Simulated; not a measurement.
Values are calculated unless marked as measured or tabulated.
Kinetic energies: the exact non-interacting value of the Kohn-Sham orbitals and orbital-free approximations, in hartree. Species: Ba [Xe] 6s2; Mn2+ [Ar] 3d5; Hs+ [Rn] 5f14 6d5 7s2; N [He] 2s2 2p3; K+ [Ar]. Level of theory: non-relativistic Kohn-Sham, PBE, spin-polarised, spherical densities, point nucleus (a radial shooting solver on a logarithmic mesh with Libxc functionals). Every spin shell is full or empty, so the densities are truly spherical. Functionals are evaluated on that one density, not self-consistently.

functional           Ba     Mn2+      Hs+        N       K+
exact           7883.04  1149.01  37552.5  54.3823  598.913
Thomas-Fermi     7476.8   1073.0    35984   49.393   557.09
von Weizsacker   3157.3   606.35    12012   44.043   344.62
TF + vW           10634   1679.3    47996   93.435   901.70
TF + vW/9        7827.6   1140.3    37319   54.286   595.38
TF + vW/5        8108.3   1194.2    38386   58.201   626.01
LC94             7885.8   1148.9    37569   54.443   599.71
APBEK            7889.5   1150.1    37574   54.487   600.43
revAPBEK         7902.7   1153.2    37618   54.835   602.36
Perdew 92        7828.3   1140.5    37321   54.296   595.45
Thakkar          7832.4   1144.6    37234   54.491   598.07
Pearson          7810.8   1133.7    37273   52.649   590.52
LKT              9328.9   1442.0    42895   78.815   769.82
PG1              9016.1   1382.8    41706   75.041   736.47
DePristo-Kress   7871.9   1148.1    37479   53.980   599.31
Ernzerhof        7848.0   1145.6    37386   55.070   598.67

Timing: 5 timed runs behind this took 0.07 to 0.25 s of wall time each (median 0.11 s), on one thread (processor not recorded).
